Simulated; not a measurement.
Gd3+, configuration [Kr] 4d10 4f7.25 5s2 5p5.75 (fractional occupations, a model configuration).

Method: Dirac Kohn-Sham, PBE, spin-unpolarised, spherical densities, finite nucleus; open shells are shared between the two j in proportion to 2j + 1; Fermi nuclear charge, rms radius 5.1569 fm; computed with a radial shooting solver on a logarithmic mesh with Libxc functionals.

Energy parts (hartree):
total: -11277.6390
kinetic: 12296.1116
electron-nucleus: -27648.8622
Hartree: 4324.3242
exchange-correlation: -249.2127

Orbitals (lengths in bohr, moments of r in powers of bohr; r(90%) holds 90 % of the orbital's charge):
1s1/2: occ. 2; eigenvalue (hartree) -1839.915; r(90%) 0.0396; <1/r> 71.65; small-component weight 5.68e-02
2s1/2: occ. 2; eigenvalue (hartree) -304.3846; r(90%) 0.144; <1/r> 17.09; small-component weight 1.26e-02
2p1/2: occ. 2; eigenvalue (hartree) -289.0931; r(90%) 0.128; <1/r> 17.07; small-component weight 1.26e-02
2p3/2: occ. 4; eigenvalue (hartree) -263.5205; r(90%) 0.137; <1/r> 15.09; small-component weight 1.17e-02
3s1/2: occ. 2; eigenvalue (hartree) -68.14851; r(90%) 0.358; <1/r> 6.231; small-component weight 3.98e-03
3p1/2: occ. 2; eigenvalue (hartree) -61.51724; r(90%) 0.351; <1/r> 6.146; small-component weight 3.92e-03
3p3/2: occ. 4; eigenvalue (hartree) -56.27093; r(90%) 0.369; <1/r> 5.644; small-component weight 3.66e-03
3d3/2: occ. 4; eigenvalue (hartree) -44.81479; r(90%) 0.341; <1/r> 5.521; small-component weight 3.54e-03
3d5/2: occ. 6; eigenvalue (hartree) -43.67167; r(90%) 0.347; <1/r> 5.396; small-component weight 3.47e-03
4s1/2: occ. 2; eigenvalue (hartree) -14.42287; r(90%) 0.795; <1/r> 2.603; small-component weight 1.26e-03
4p1/2: occ. 2; eigenvalue (hartree) -11.84089; r(90%) 0.822; <1/r> 2.496; small-component weight 1.19e-03
4p3/2: occ. 4; eigenvalue (hartree) -10.67531; r(90%) 0.865; <1/r> 2.326; small-component weight 1.10e-03
4d3/2: occ. 4; eigenvalue (hartree) -6.42118; r(90%) 0.948; <1/r> 2.107; small-component weight 9.30e-04
4d5/2: occ. 6; eigenvalue (hartree) -6.21072; r(90%) 0.964; <1/r> 2.065; small-component weight 9.05e-04
4f5/2: occ. 3.10714; eigenvalue (hartree) -1.21683; r(90%) 1.46; <1/r> 1.530; small-component weight 5.35e-04
4f7/2: occ. 4.14286; eigenvalue (hartree) -1.18923; r(90%) 1.49; <1/r> 1.512; small-component weight 5.25e-04
5s1/2: occ. 2; eigenvalue (hartree) -2.72557; r(90%) 1.91; <1/r> 1.004; small-component weight 2.72e-04
5p1/2: occ. 1.91667; eigenvalue (hartree) -2.00928; r(90%) 2.15; <1/r> 0.8926; small-component weight 2.20e-04
5p3/2: occ. 3.83333; eigenvalue (hartree) -1.84490; r(90%) 2.27; <1/r> 0.8352; small-component weight 1.98e-04

The highest occupied level is 4f7/2 at -32.361 eV. The electron density at the nucleus is 6.285e+05 e/bohr^3. The density falls to 0.001 e/bohr^3 at r = 3.26 bohr. Summed over all electrons, <r^2> = 35.12 bohr^2, which gives a Langevin (diamagnetic) susceptibility term of -27.8 x 10^-6 cm^3/mol.

The run behind this needed 0.2 s of wall time on one thread (processor not recorded).
